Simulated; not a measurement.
Reactions of C$_{2}$H$_{11}$NSi$_{2}$ (`CC[SiH](N)[SiH3]`).

Gas-phase electronic energies from the program, PBE0-D4/def2-TZVP geometries. CCSD(T)/CBS is the MP2 limit (def2-TZVPP, def2-QZVPP) plus CCSD(T) − MP2 in def2-TZVPP, frozen cores. This one scheme is used for every species. Functionals use def2-TZVPP. One conformer a species, not always the lowest.

```json
{"reaction": "`CC[SiH](N)[SiH3]` + `[AlH2][NH][SiH3]` → `[AlH2][N]([SiH3])[SiH3]` + `CC[SiH2]N`", "PBE0-D4 (kJ/mol)": "-43", "MP2/CBS(def2) (kJ/mol)": "-64", "r2SCAN-D4 (kJ/mol)": "-49", "B2PLYP (kJ/mol)": "-56"}
{"reaction": "`CC[SiH](N)[SiH3]` + `[OH][Al]([SH])[SH]` → `[SiH3][O][Al]([SH])[SH]` + `CC[SiH2]N`", "PBE0-D4 (kJ/mol)": "-96", "MP2/CBS(def2) (kJ/mol)": "-119", "r2SCAN-D4 (kJ/mol)": "-107", "B2PLYP (kJ/mol)": "-120"}
{"reaction": "`CC[SiH](N)[SiH3]` + `[OH][Al]([OH])[Cl]` → `[OH][Al]([Cl])[O][SiH3]` + `CC[SiH2]N`", "PBE0-D4 (kJ/mol)": "-91", "MP2/CBS(def2) (kJ/mol)": "-116", "r2SCAN-D4 (kJ/mol)": "-103", "B2PLYP (kJ/mol)": "-117"}
{"reaction": "`CC[SiH](N)[SiH3]` + `CCCCS` → `N[SiH]([SiH3])S` + `CCCCCC`", "PBE0-D4 (kJ/mol)": "-78", "MP2/CBS(def2) (kJ/mol)": "-81", "r2SCAN-D4 (kJ/mol)": "-78", "B2PLYP (kJ/mol)": "-74"}
```

Task: Give the CCSD(T)/CBS values in the same order. (Estimate.)

Result: Computed: -57, -113, -110, -78 kJ/mol.

Largest T1 diagnostic: 0.012, for `[AlH2][N]([SiH3])[SiH3]`.

Wall-clock times of runs on species here: PBE0-D4/def2-TZVP vibrational analysis (10 runs), 75 s to 4.7 min each. They ran on 2 to 4 threads of various AMD EPYC, Arm Neoverse and Intel Xeon processors (where recorded), plus one NVIDIA H100 GPU for one of the runs. Some shared hosts and GPUs; development build.
